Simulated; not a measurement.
Results of a calculation; reference values are marked as such.
Species: Am V. Configuration: [Hg] 5f5 6p5 6d1 (not the ground configuration).

Level of theory: scalar-relativistic Kohn-Sham, BLYP, spin-polarised, spherical densities, finite nucleus; open shells are filled with parallel spins first (spin-orbit coupling, left out, can overturn this in heavy ions); Fermi nuclear charge, rms radius 5.9048 fm (a radial shooting solver on a logarithmic mesh with Libxc functionals).

Energy parts (eV):
total: -826238.93
kinetic: 983842.97
electron-nucleus: -2098421.89
Hartree: 301944.92
exchange-correlation: -13604.93

Orbitals (lengths in bohr, moments of r in powers of bohr; r(max) is where P^2 peaks):
orbital  occ.  eigenvalue (eV)    r(max)      <r>      <r^2>
1s up       1        -125457.2  0.007663  0.01301  0.0002390
1s down     1        -125457.2  0.007663  0.01301  0.0002390
2s up       1        -23789.96   0.04596  0.05460   0.003553
2s down     1        -23789.89   0.04596  0.05460   0.003553
2p up       3        -19559.45   0.03962  0.05131   0.003231
2p down     3        -19559.37   0.03962  0.05131   0.003231
3s up       1        -6104.241    0.1303   0.1409    0.02276
3s down     1        -6103.584    0.1303   0.1409    0.02276
3p up       3        -4938.390    0.1339   0.1459    0.02471
3p down     3        -4937.700    0.1338   0.1459    0.02470
3d up       5        -3972.711    0.1096   0.1329    0.02063
3d down     5        -3972.154    0.1096   0.1329    0.02063
4s up       1        -1618.787    0.2896   0.3041     0.1043
4s down     1        -1618.313    0.2897   0.3041     0.1043
4p up       3        -1238.187    0.3110   0.3288     0.1227
4p down     3        -1237.779    0.3111   0.3288     0.1227
4d up       5        -871.2990    0.3138   0.3406     0.1334
4d down     5        -870.8468    0.3138   0.3405     0.1333
4f up       7        -488.8670    0.2707   0.3338     0.1300
4f down     7        -488.1914    0.2708   0.3337     0.1299
5s up       1        -400.9718    0.5969   0.6263     0.4382
5s down     1        -398.7962    0.5961   0.6249     0.4364
5p up       3        -281.3164    0.6645   0.7059     0.5589
5p down     3        -278.5652    0.6633   0.7040     0.5560
5d up       5        -159.4261    0.7462   0.8202     0.7628
5d down     5        -156.1263    0.7441   0.8174     0.7579
6s up       1         -95.5402     1.247    1.342      2.004
6s down     1         -91.7895     1.247    1.348      2.024
6p up       3         -64.9266     1.474    1.614      2.906
6p down     2         -61.6517     1.481    1.634      2.983
5f up       5         -48.1692    0.9351    1.170      1.620
5f down     0         -44.4819    0.9306    1.179      1.657
6d up       1         -35.9259     1.933    2.184      5.359
6d down     0         -33.7879     1.977    2.260      5.747
7s up       0         -33.3167     2.699    2.855      9.019
7s down     0         -32.2159     2.762    2.926      9.458
7p up       0         -25.2301     3.275    3.438      13.10

The highest occupied level is 6d up at -35.926 eV. The configuration is held as typed, so some empty levels lie below it. Summed over all electrons, <r^2> = 48.52 bohr^2, which gives a Langevin (diamagnetic) susceptibility term of -38.4 x 10^-6 cm^3/mol. Spin moment in Bohr magnetons: 7. The density falls to 0.001 e/bohr^3 at r = 3.53 bohr. The spin density at the nucleus is -41.82 e/bohr^3 (1s -2.09, 2s -2.19, 3s -15.33, 4s 16.51, 5s -62.44, 6s 23.72). The electron density at the nucleus is 8.757e+06 e/bohr^3 (large components only).

The calculation behind this took 0.48 s on one thread of Arm Neoverse N1. The host was shared with other jobs, which can slow a run.
